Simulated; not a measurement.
Results of a calculation; reference values are marked as such.
All-electron atom: Fr23+ in [Kr] 4d10 4f13.5 5s2 5p2 6s0.5 (fractional occupations, a model configuration). Level of theory: scalar-relativistic Kohn-Sham, exchange-only PBE, spin-polarised, spherical densities, point nucleus; open shells are filled with parallel spins first (spin-orbit coupling, left out, can overturn this in heavy ions) (a radial shooting solver on a logarithmic mesh with Libxc functionals).

Local quantities along the radius. ELF = 1/(1 + alpha^2) is the electron localisation function; alpha = (tau - tau_W)/tau_unif compares the Pauli kinetic energy density with that of the uniform gas (summed over spins); -r V(r) is the screened charge that the Kohn-Sham potential of spin up presents (atomic units); r v_xc is r times the local exchange-correlation potential of spin up (hartree bohr); 4 pi r^2 rho is in e/bohr. tau is taken from the large components.

| r (bohr) | ELF | alpha | -r V(r) | r v_xc | 4 pi r^2 rho |
|---|---|---|---|---|---|
| 0.0007654 | 1.000 | 0.01965 | 86.63 | -0.1431 | 11.53 |
| 0.001005 | 1.000 | 0.02144 | 86.48 | -0.1583 | 16.82 |
| 0.001329 | 0.999 | 0.02410 | 86.29 | -0.1798 | 24.46 |
| 0.001759 | 0.999 | 0.02804 | 86.03 | -0.2079 | 34.92 |
| 0.002309 | 0.999 | 0.03388 | 85.71 | -0.2419 | 48.19 |
| 0.003055 | 0.998 | 0.04348 | 85.28 | -0.2834 | 65.04 |
| 0.004009 | 0.997 | 0.05920 | 84.74 | -0.3291 | 83.59 |
| 0.005305 | 0.992 | 0.08858 | 84.02 | -0.3793 | 102.5 |
| 0.007019 | 0.979 | 0.1471 | 83.10 | -0.4287 | 117.4 |
| 0.009213 | 0.933 | 0.2688 | 81.98 | -0.4707 | 123.6 |
| 0.01219 | 0.770 | 0.5460 | 80.53 | -0.5028 | 119.8 |
| 0.01613 | 0.472 | 1.058 | 78.72 | -0.5245 | 111.0 |
| 0.02117 | 0.333 | 1.415 | 76.56 | -0.5528 | 110.3 |
| 0.02801 | 0.465 | 1.073 | 73.91 | -0.6527 | 128.8 |
| 0.03706 | 0.694 | 0.6636 | 70.73 | -0.7919 | 157.7 |
| 0.04865 | 0.731 | 0.6062 | 67.08 | -0.8805 | 166.7 |
| 0.06437 | 0.505 | 0.9902 | 62.72 | -0.8940 | 144.7 |
| 0.08449 | 0.351 | 1.360 | 57.96 | -0.9189 | 131.4 |
| 0.1118 | 0.595 | 0.8258 | 52.68 | -1.117 | 152.5 |
| 0.1479 | 0.697 | 0.6595 | 47.07 | -1.226 | 150.1 |
| 0.1942 | 0.387 | 1.260 | 41.51 | -1.139 | 105.5 |
| 0.2569 | 0.407 | 1.208 | 36.05 | -1.234 | 96.33 |
| 0.3399 | 0.703 | 0.6496 | 31.22 | -1.455 | 106.4 |
| 0.4461 | 0.625 | 0.7754 | 27.64 | -1.360 | 71.43 |
| 0.5903 | 0.369 | 1.309 | 25.46 | -1.131 | 30.48 |
| 0.781 | 0.354 | 1.351 | 24.41 | -0.9655 | 11.41 |
| 1.025 | 0.178 | 2.149 | 23.86 | -0.7324 | 3.324 |
| 1.356 | 0.180 | 2.137 | 23.56 | -0.5369 | 0.8239 |
| 1.78 | 0.477 | 1.047 | 23.47 | -0.4720 | 0.1235 |
| 2.356 | 0.460 | 1.083 | 23.19 | -0.1943 | 0.003601 |

On this mesh the ELF has minima near r = 0.021, 0.084, 0.22, 0.68, 1.2 bohr, which separate the shells, and maxima near 0.042 (0.74), 0.15 (0.70), 0.39 (0.70), 0.78 (0.35), 2.1 (0.54).

Self-consistent cycle (total energy in hartree, residual of the potential): 1: -23828.31186, 9e+01; 2: -23965.94996, 5e+01; 3: -24037.80432, 3e+00; 4: -24039.34883, 2e+00; 5: -24039.14933, 2e-01; 6: -24039.14982, 4e-02; 7: -24039.15057, 4e-03; 8: -24039.15064, 8e-05; 9: -24039.15065, 9e-05; 10: -24039.15065, 4e-05; 11: -24039.15065, 2e-05; 12: -24039.15064, 5e-07; 13: -24039.15064, 4e-08; 14: -24039.15064, 8e-10.

The calculation behind this took 0.29 s of wall time on one thread (processor not recorded).
